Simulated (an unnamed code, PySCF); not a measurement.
Gas-phase reaction 3 R1 + R2 → P1, each structure at its B3LYP-D3(BJ)/def2-TZVP stationary point, reached from a drawn start (curvature not checked).
R1: H2O (SMILES O), charge 0, multiplicity 1.
R2: CH2O3 (SMILES O=C(O)O), charge 0, multiplicity 1.
P1, CH8O6 (SMILES O.O.O.O=C(O)O) (charge 0, multiplicity 1, Z-matrix in Å and degrees):
```
O
C 1 1.2237
O 2 1.3002 1 127.58
H 3 1.0182 2 111.84 1 0.21
O 2 1.3406 1 121.69 3 179.96
H 5 0.9670 2 106.74 1 0.26
O 4 1.5643 2 143.70 1 0.61
H 7 0.9686 4 107.83 2 -35.78
H 7 0.9817 8 102.45 4 -116.08
O 9 1.8452 7 153.48 8 23.57
H 10 0.9619 9 123.07 7 114.48
H 10 0.9773 11 106.64 9 101.56
O 12 1.8644 10 152.52 11 -124.29
H 13 0.9614 12 129.75 10 -161.19
H 13 0.9841 14 107.24 12 129.89
```

P less R. No zero-point or thermal terms. One arrangement of each flexible species, with no search for the lowest. No counterpoise correction.

Cores are frozen in the correlated methods.

Programs: unnamed code; PySCF for the D3/D4 terms. All values are computed, each at the level named.

Problem. Predict the reaction energy from B2PLYP-D4/def2-TZVPPD.

Solution. -130 kJ/mol

Problem. Estimate the reaction energy that PBE0-D3(BJ)/def2-TZVPPD returns for this input.

Solution. -138 kJ/mol

Problem. What reaction energy does r2SCAN-D4/def2-TZVPPD give?

Solution. -141 kJ/mol
